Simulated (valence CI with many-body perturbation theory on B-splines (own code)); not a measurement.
Rn XXXVII: calculated level list

Computed by valence CI with perturbative core correlation (CI+MBPT): four valence electrons over a frozen Dirac-Fock core [Kr] 4d10, radial functions for each j: 7 s, 7 p, 7 d, 7 f, 4 g, 2 h, with the one-electron correlation potential Σ1, the two-electron term Σ2, the three-electron term Σ3, Breit, model QED; selected CI, second order for the rest, scaled by the run's own slope (own B-spline code, finite nucleus).

No measured spectrum was set against this ion. As an estimate, large intervals hold to a few tenths of a per cent, small ones and those within an open d or f shell to about a per cent. Excitations out of the core, of the other parity, are not computed and may begin above about 218 eV (a cautious bound); beyond it only levels of the ground parity were kept, without lifetimes.

Levels 46 to 90 of 123, with energies above the lowest level, (4f5/2^4) J=4. "Leading %" is the weight of the configuration and term that name the level; weights of strongly mixed levels are sums over their largest components and can fall short. In the jj column 3d3/2^4 stands for four electrons in 3d with j = 3/2.

```csv
No.,Configuration,Term,J,E (cm⁻¹),Leading %,g,Leading jj,Second component
46,4f⁴,³H,4,223120,50,0.981,4f5/2^2 4f7/2^2 (66 %),13 % 4f⁴ ³G
47,4f⁴,³G,4,229350,48,1.081,4f5/2^2 4f7/2^2 (58 %),13 % 4f⁴ ³H
48,4f⁴,³H,5,229530,57,1.074,4f5/2^2 4f7/2^2 (81 %),20 % 4f⁴ ³G
49,4f⁴,³F,3,229710,46,1.016,4f5/2^2 4f7/2^2 (71 %),30 % 4f⁴ ³G
50,4f⁴,³I,5,233310,39,1.020,4f5/2^2 4f7/2^2 (44 %),24 % 4f⁴ ¹H
51,4f⁴,³F,2,241320,45,1.017,4f5/2^2 4f7/2^2 (59 %),19 % 4f⁴ ¹D
52,4f⁴,³G,3,243380,36,1.075,4f5/2^2 4f7/2^2 (62 %),29 % 4f⁴ ⁵D
53,4f⁴,⁵D,0,249850,47,,4f5/2^2 4f7/2^2 (83 %),32 % 4f⁴ ³P
54,4f⁴,¹L,8,250200,51,1.056,4f5/2^2 4f7/2^2 (97 %),48 % 4f⁴ ³K
55,4f⁴,³D,1,250930,54,0.776,4f5/2 4f7/2^3 (96 %),34 % 4f⁴ ³P
56,4f⁴,³L,9,251680,69,1.075,4f5/2 4f7/2^3 (99 %),31 % 4f⁴ ³M
57,4f⁴,³F,3,253370,50,1.150,4f5/2 4f7/2^3 (82 %),32 % 4f⁴ ³D
58,4f⁴,³F,2,255080,38,1.144,4f5/2 4f7/2^3 (69 %),31 % 4f⁴ ³P
59,4f⁴,³K,7,255150,67,1.051,4f5/2^2 4f7/2^2 (95 %),32 % 4f⁴ ³I
60,4f⁴,³G,4,255560,55,1.016,4f5/2 4f7/2^3 (53 %),18 % 4f⁴ ³H
61,4f⁴,³H,6,256510,51,1.086,4f5/2 4f7/2^3 (63 %),22 % 4f⁴ ³I
62,4f⁴,³H,5,261510,43,1.042,4f5/2^2 4f7/2^2 (52 %),25 % 4f⁴ ³G
63,4f⁴,³G,5,263960,37,1.091,4f5/2 4f7/2^3 (60 %),19 % 4f⁴ ³I
64,4f⁴,¹G,4,265050,34,1.045,4f5/2 4f7/2^3 (50 %),25 % 4f⁴ ³F
65,4f⁴,³H,6,271190,34,1.057,4f5/2^2 4f7/2^2 (57 %),33 % 4f⁴ ³I
66,4f⁴,³F,3,272430,51,1.127,4f5/2^2 4f7/2^2 (57 %),26 % 4f⁴ ³D
67,4f⁴,¹K,7,276590,50,1.051,4f5/2 4f7/2^3 (93 %),43 % 4f⁴ ³I
68,4f⁴,¹D,2,278340,35,1.072,4f5/2 4f7/2^3 (49 %),22 % 4f⁴ ³P
69,4f⁴,³P,1,284590,61,1.279,4f5/2^2 4f7/2^2 (74 %),22 % 4f⁴ ³D
70,4f⁴,³F,4,284710,34,1.140,4f5/2 4f7/2^3 (59 %),17 % 4f⁴ ³H
71,4f⁴,¹N,10,285100,65,1.031,4f5/2 4f7/2^3 (87 %),35 % 4f⁴ ³M
72,4f⁴,¹G,4,292160,36,1.116,4f5/2 4f7/2^3 (65 %),32 % 4f⁴ ³F
73,4f⁴,³H,6,294240,41,1.103,4f5/2 4f7/2^3 (57 %),22 % 4f⁴ ³K
74,4f⁴,³D,2,301100,38,1.103,4f5/2 4f7/2^3 (44 %),28 % 4f⁴ ¹D
75,4f⁴,³H,5,302150,35,1.061,4f5/2 4f7/2^3 (67 %),30 % 4f⁴ ³G
76,4f⁴,¹I,6,302280,42,1.035,4f5/2 4f7/2^3 (73 %),30 % 4f⁴ ³I
77,4f⁴,³G,3,302770,59,0.905,4f5/2 4f7/2^3 (77 %),29 % 4f⁴ ³F
78,4f⁴,³K,8,303010,43,1.069,4f7/2^4 (85 %),28 % 4f⁴ ¹L
79,4f⁴,³H,4,303240,29,1.041,4f5/2 4f7/2^3 (62 %),24 % 4f⁴ ³G
80,4f⁴,³G,5,309840,49,1.103,4f5/2 4f7/2^3 (50 %),34 % 4f⁴ ³H
81,4f⁴,¹D,2,319040,38,1.060,4f5/2^2 4f7/2^2 (46 %),26 % 4f⁴ ³F
82,4f⁴,³G,3,319320,41,1.029,4f5/2 4f7/2^3 (69 %),22 % 4f⁴ ³F
83,4f⁴,³K,8,320920,49,1.057,4f5/2 4f7/2^3 (92 %),46 % 4f⁴ ¹L
84,4f⁴,³I,7,330840,67,1.096,4f5/2 4f7/2^3 (94 %),24 % 4f⁴ ³K
85,4f⁴,³F,4,336540,44,1.083,4f5/2^2 4f7/2^2 (47 %),34 % 4f⁴ ¹G
86,4f⁴,³G,5,339160,42,1.088,4f7/2^4 (62 %),24 % 4f⁴ ¹H
87,4f⁴,¹D,2,339790,31,1.063,4f7/2^4 (80 %),26 % 4f⁴ ³F
88,4f⁴,³H,6,342060,47,1.070,4f5/2^2 4f7/2^2 (73 %),39 % 4f⁴ ¹I
89,4f⁴,³H,4,353590,40,1.007,4f5/2^2 4f7/2^2 (40 %),28 % 4f⁴ ³F
90,4f⁴,¹F,3,358690,56,1.095,4f5/2 4f7/2^3 (85 %),32 % 4f⁴ ³D
```

Where two levels of one J and parity lie close, their mixing, g and order are uncertain.

The calculation behind this took 3.6 min (wall time) on one thread of Intel Xeon at 2.3 GHz. The host was shared, so the time is rough.
